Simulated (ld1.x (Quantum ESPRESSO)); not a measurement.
# Building the PAW potential for Ac (revPBE, scalar-relativistic).

ld1.x (Quantum ESPRESSO) 7.5 was run on this input:

```
&input
   title='Ac', zed=89., rel=1, dft='REVPBE', iswitch=3,
   config='[Rn] 5f-2 6d1 7s1.75 7p0.25',
   nld=4, rlderiv=4.60, eminld=-5.0, emaxld=5.0, deld=0.02
 /
 &inputp
   pseudotype=3, lpaw=.true., tm=.true., lloc=-1, rcloc=4.10,
   nlcc=.true., new_core_ps=.true., rcore=1.30,
   which_augfun='PSQ', rmatch_augfun_nc=.true.,
   file_pseudopw='Ac.UPF', file_wfcaegen='ae.wfc', file_wfcncgen='nc.wfc', file_beta='beta', file_chi='chi', file_wfcusgen='us.wfc'
 /
8
6S  1  0   2.00   0.00  2.00  2.25  0.0
7S  2  0   1.75   0.00  2.00  2.25  0.0
6P  2  1   6.00   0.00  2.55  2.65  0.0
7P  3  1   0.25   0.00  2.55  2.65  0.0
6D  3  2   1.00   0.00  4.00  4.25  0.0
6D  3  2   0.00   0.75  4.00  4.25  0.0
5F  4  3  -2.00  -0.10  2.85  3.55  0.0
5F  4  3  -2.00   1.40  2.85  3.55  0.0
 &test
   configts(1)='6s2 6p6 6d1 7s1.75 7p0.25'
 /
```

Command:

```bash
ld1.x < Ac.in > Ac.out
```

Resulting log (shortened: banner, matrices, multipoles, cross overlaps and the repeated all-electron block are left out):

```
[... start of the log left out ...]

     --------------------- Generating PAW atomic setup --------------------

      Generating local potential from pseudized AE potential:
      Matching radius rcloc =   4.1000

      Local pseudo, rcloc= 4.102 Estimated cut-off energy=     3.77 Ry

      Computing core charge for nlcc:

       r > 1.32 : true rho core
      Core charge pseudized with two Bessel functions
      Integrated core pseudo-charge :  23.74
      Wfc-us  6S rcutus= 2.251  Estimated cut-off energy=    10.61 Ry
      Wfc-us  7S rcutus= 2.251  Estimated cut-off energy=    20.30 Ry
      Wfc-us  6P rcutus= 2.681  Estimated cut-off energy=    11.64 Ry
      Wfc-us  7P rcutus= 2.681  Estimated cut-off energy=    19.99 Ry
      Wfc-us  6D rcutus= 4.205  Estimated cut-off energy=     6.56 Ry
      Wfc-us  6D rcutus= 4.205  Estimated cut-off energy=    12.26 Ry
      Wfc-us  5F rcutus= 3.530  Estimated cut-off energy=    12.06 Ry
      Wfc-us  5F rcutus= 3.530  Estimated cut-off energy=    12.37 Ry

     Required augmentation: PSQ   radius:    4.250000
      Problem with multipole  6  2:  7  3 l3=  5     -0.0000116
      Problem with multipole  7  3:  7  3 l3=  6      0.0000177
      Problem with multipole  8  3:  8  3 l3=  6     -0.0000200

     Q pseudized with Bessel functions
     Expected ecutrho=     104.6913 due to l1=  0   l2=  3

 %%%%%%%%%%%%%%%%%%%%%%%%%%%%%%%%%%%%%%%%%%%%%%%%%%%%%%%%%%%%%%%%%%%%%%%%%%%%%%
     Error in routine new_paw_hamiltonian (1):
     negative rho
 %%%%%%%%%%%%%%%%%%%%%%%%%%%%%%%%%%%%%%%%%%%%%%%%%%%%%%%%%%%%%%%%%%%%%%%%%%%%%%

     stopping ...
```

The run stopped because the spherical valence density built from the smooth waves and the augmentation charge turned negative at some radius.

The run took about 0.2 s on one core of a shared server CPU.
